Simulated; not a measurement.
The same redistribution along the group Mg, Zn, Cd.

Calculated with an electronic-structure code (gas phase, PBE0-D4/def2-TZVP geometries, no zero-point term in ΔE). CCSD(T)/CBS is the MP2 limit (def2-TZVPP, def2-QZVPP) plus CCSD(T) − MP2 in def2-TZVPP, frozen cores. DFT in def2-TZVPP. Elements past krypton have def2 core potentials. For Cd, Mg, Se outer-core shells are correlated without core-valence functions, which leaves a few kJ/mol of doubt a bond. Scalar relativity is left out up to krypton. One conformer a species, not always the lowest.

```tsv
reaction	r2SCAN-D4 (kJ/mol)	MP2/CBS(def2) (kJ/mol)
`[NH2][Mg][OH]` + `C=C([SeH])CN` → `[NH2][Mg][NH2]` + `C=C([SeH])CO`	82	90
`[NH2][Zn][OH]` + `C=C([SeH])CN` → `[NH2][Zn][NH2]` + `C=C([SeH])CO`	44	48
`[NH2][Cd][OH]` + `C=C([SeH])CN` → `[NH2][Cd][NH2]` + `C=C([SeH])CO`	39	40
```

(1) Give the CCSD(T)/CBS values in the same order. (An estimate is asked.)

Largest T1 diagnostic: 0.017, for `[NH2][Zn][OH]`.

Answers

(1) Computed: 82, 44, 37 kJ/mol.

Wall times of runs on species here (6 to 12 atoms): PBE0-D4/def2-TZVPP single point (8 runs), 0.6 to 4.9 s each; PBE0-D4/def2-TZVP vibrational analysis (7 runs), 16 s to 3.4 min each. They ran on 2 to 4 threads of AMD EPYC 7R13 or Arm Neoverse V1 (where recorded). Some hosts were shared, and the program was a development build.
